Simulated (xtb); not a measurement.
xtb input (GFN2-xTB):

```bash
xtb mol.xyz --gfn 2 --ohess tight --chrg 0 --uhf 0
```
mol.xyz:
```
2

Ag     0.06618622    -0.04467373    -1.28753849
Ag    -0.08445627     0.05804890     1.30866237
```

Output:

```
-----------------------------------------------------------
     |                   =====================                   |
     |                           x T B                           |
     |                   =====================                   |
     |                         S. Grimme                         |
     |          Mulliken Center for Theoretical Chemistry        |
     |                    University of Bonn                     |
      -----------------------------------------------------------

   xtb is free software: you can redistribute it and/or modify it under
   the terms of the GNU Lesser General Public License as published by
   the Free Software Foundation, either version 3 of the License, or
   (at your option) any later version.

   xtb is distributed in the hope that it will be useful,
   but WITHOUT ANY WARRANTY; without even the implied warranty of
   MERCHANTABILITY or FITNESS FOR A PARTICULAR PURPOSE.  See the
   GNU Lesser General Public License for more details.

   Cite this work as:
   * C. Bannwarth, E. Caldeweyher, S. Ehlert, A. Hansen, P. Pracht,
     J. Seibert, S. Spicher, S. Grimme, WIREs Comput. Mol. Sci., 2020, 11,
     e01493. DOI: 10.1002/wcms.1493

   for GFN2-xTB:
   * C. Bannwarth, S. Ehlert and S. Grimme., J. Chem. Theory Comput., 2019,
     15, 1652-1671. DOI: 10.1021/acs.jctc.8b01176
   for GFN1-xTB:
   * S. Grimme, C. Bannwarth, P. Shushkov, J. Chem. Theory Comput., 2017,
     13, 1989-2009. DOI: 10.1021/acs.jctc.7b00118
   for GFN0-xTB:
   * P. Pracht, E. Caldeweyher, S. Ehlert, S. Grimme, ChemRxiv, 2019, preprint.
     DOI: 10.26434/chemrxiv.8326202.v1
   for GFN-FF:
   * S. Spicher and S. Grimme, Angew. Chem. Int. Ed., 2020, 59, 15665-15673.
     DOI: 10.1002/anie.202004239

   for ALPB and GBSA implicit solvation:
   * S. Ehlert, M. Stahn, S. Spicher, S. Grimme, J. Chem. Theory Comput.,
     2021, 17, 4250-4261. DOI: 10.1021/acs.jctc.1c00471

   for ddCOSMO and CPCM-X implicit solvation:
   * M. Stahn, S. Ehlert, S. Grimme, J. Phys. Chem. A,
     2023, XX, XXXX-XXXX. DOI: 10.1021/acs.jpca.3c04382

   for DFT-D4:
   * E. Caldeweyher, C. Bannwarth and S. Grimme, J. Chem. Phys., 2017,
     147, 034112. DOI: 10.1063/1.4993215
   * E. Caldeweyher, S. Ehlert, A. Hansen, H. Neugebauer, S. Spicher,
     C. Bannwarth and S. Grimme, J. Chem. Phys., 2019, 150, 154122.
     DOI: 10.1063/1.5090222
   * E. Caldeweyher, J.-M. Mewes, S. Ehlert and S. Grimme, Phys. Chem. Chem. Phys.
     2020, 22, 8499-8512. DOI: 10.1039/D0CP00502A

   for sTDA-xTB:
   * S. Grimme and C. Bannwarth, J. Chem. Phys., 2016, 145, 054103.
     DOI: 10.1063/1.4959605

   in the mass-spec context:
   * V. Asgeirsson, C. Bauer and S. Grimme, Chem. Sci., 2017, 8, 4879.
[...]

Topologies differ in total number of bonds
Writing topology from bond orders to xtbtopo.mol

molecular dipole:
                 x           y           z       tot (Debye)
 q only:        0.000      -0.000      -0.000
   full:       -0.000       0.000       0.000       0.000
molecular quadrupole (traceless):
                xx          xy          yy          xz          yz          zz
 q only:        0.000       0.000       0.000       0.000      -0.000      -0.000
  q+dip:       -8.978      -0.062      -9.026      -1.571       1.071      18.004
   full:       -6.526      -0.045      -6.561      -1.142       0.779      13.087

           -------------------------------------------------
          |                Geometry Summary                 |
           -------------------------------------------------

      molecular mass/u    :      215.7362993
   center of mass at/Å    :       -0.0091350       0.0066877       0.0105620
  moments of inertia/u·Å² :       -0.2794296E-15   0.3628486E+03   0.3628486E+03
rotational constants/cm⁻¹ :       -0.6032873E+17   0.4645913E-01   0.4645913E-01

 * 1 selected distances

     #   Z          #   Z                                           value/Å
     0   0          0   0                                         0.0000000 (max)

 * 0 distinct bonds (by element types)

   Z      Z             #   av. dist./Å        max./Å        min./Å

           -------------------------------------------------
          |               Frequency Printout                |
           -------------------------------------------------
 vibrational frequencies (cm⁻¹)
eigval :        0.00     0.00     0.00     0.00     0.00   183.06
 reduced masses (amu)
   1:107.87   2:107.87   3:107.87   4:107.87   5:107.87   6:107.87
 IR intensities (km·mol⁻¹)
   1:  0.00   2:  0.00   3:  0.00   4:  0.00   5:  0.00   6:  0.00
 Raman intensities (Ä⁴*amu⁻¹)
   1:  0.00   2:  0.00   3:  0.00   4:  0.00   5:  0.00   6:  0.00
 output can be read by thermo (or use thermo option).
 writing <g98.out> molden fake output.
 recommended (thermochemical) frequency scaling factor: 1.0
           -------------------------------------------------
          |             Thermodynamic Functions             |
           -------------------------------------------------

din symmetry found (for desy threshold:  0.10E+00) used in thermo

          ...................................................
          :                      SETUP                      :
          :.................................................:
          :  # frequencies                           1      :
          :  # imaginary freq.                       0      :
          :  linear?                              true      :
          :  only rotor calc.                    false      :
          :  symmetry                              din      :
          :  rotational number                       2      :
          :  scaling factor                  1.0000000      :
          :  rotor cutoff                   50.0000000 cm⁻¹ :
          :  imag. cutoff                  -20.0000000 cm⁻¹ :
          :.................................................:

    mode    ω/cm⁻¹     T·S(HO)/kcal·mol⁻¹    T·S(FR)/kcal·mol⁻¹   T·S(vib)
   ------------------------------------------------------------------------
       1    183.06    -0.68484 ( 99.45%)    -0.67197 (  0.55%)    -0.68477
   ------------------------------------------------------------------------

   temp. (K)  partition function   enthalpy   heat capacity  entropy
                                   cal/mol     cal/K/mol   cal/K/mol   J/K/mol
 298.15  VIB   1.70                  368.834      1.858      2.297
         ROT  0.223E+04              592.502      1.987     17.309
         INT  0.380E+04              961.336      3.845     19.605
         TR   0.307E+28             1481.254      4.968     41.991
         TOT                        2442.5896     8.8135    61.5963   257.7190

       T/K    H(0)-H(T)+PV         H(T)/Eh          T*S/Eh         G(T)/Eh
   ------------------------------------------------------------------------
Note: The following floating-point exceptions are signalling: IEEE_DENORMAL
normal termination of xtb
    298.15    0.389251E-02    0.430956E-02    0.292664E-01   -0.249568E-01
   ------------------------------------------------------------------------

         :::::::::::::::::::::::::::::::::::::::::::::::::::::
         ::                  THERMODYNAMIC                  ::
         :::::::::::::::::::::::::::::::::::::::::::::::::::::
         :: total free energy          -7.853621146415 Eh   ::
         ::.................................................::
         :: total energy               -7.828664303123 Eh   ::
         :: zero point energy           0.000417045180 Eh   ::
         :: G(RRHO) w/o ZPVE           -0.025373888472 Eh   ::
         :: G(RRHO) contrib.           -0.024956843292 Eh   ::
         :::::::::::::::::::::::::::::::::::::::::::::::::::::

optimized geometry written to: xtbopt.xyz

           -------------------------------------------------
          | TOTAL ENERGY               -7.828664303123 Eh   |
          | TOTAL ENTHALPY             -7.824354743634 Eh   |
          | TOTAL FREE ENERGY          -7.853621146415 Eh   |
          | GRADIENT NORM               0.000062568641 Eh/α |
          | HOMO-LUMO GAP               2.385222980296 eV   |
           -------------------------------------------------

------------------------------------------------------------------------
------------------------------------------------------------------------
 total:
 SCF:
 ANC optimizer:
 analytical hessian:
```
